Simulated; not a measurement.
C$_{2}$H$_{5}$O$_{2}$ (SMILES COC=[OH+]), charge +1, singlet, geometry from GFN2-xTB.

The input:
Input:
```yaml
crystal:
  periodic: [false, false, false]
  atoms:
    - {symbol: C, position_ang: [-1.47911306, 0.20201824, -0.17959624]}
    - {symbol: O, position_ang: [-0.33835513, -0.62648637, -0.47029081]}
    - {symbol: C, position_ang: [0.81984470, -0.37706961, -0.06959347]}
    - {symbol: O, position_ang: [1.22790171, 0.58980123, 0.63241273]}
    - {symbol: H, position_ang: [-1.35167712, 1.20325766, -0.59699882]}
    - {symbol: H, position_ang: [-2.32544637, -0.28288392, -0.66549758]}
    - {symbol: H, position_ang: [-1.66304854, 0.25071784, 0.89592283]}
    - {symbol: H, position_ang: [1.59060464, -1.09833454, -0.36903380]}
    - {symbol: H, position_ang: [0.58880493, 1.27103228, 0.93377029]}
basis:
  gaussian:
    orbitals: cc-pVDZ
total_charge: 1
magnetization: {spin_polarized: false}
correlation: {method: ccsd_t, electrons: all}
```

Problem. What number of basis functions does CCSD(T)/cc-pVDZ run with an electronic-structure code give?

Solution. 81

Problem. What is the computed MP2 correlation energy (CCSD(T)/cc-pVDZ)?

Solution. -0.6381 Eh

Problem. Give the T1 diagnostic at the level CCSD(T)/cc-pVDZ.

Solution. 0.014

Problem. What is the computed total energy (CCSD(T)/cc-pVDZ)?

Solution. -228.8079 Eh
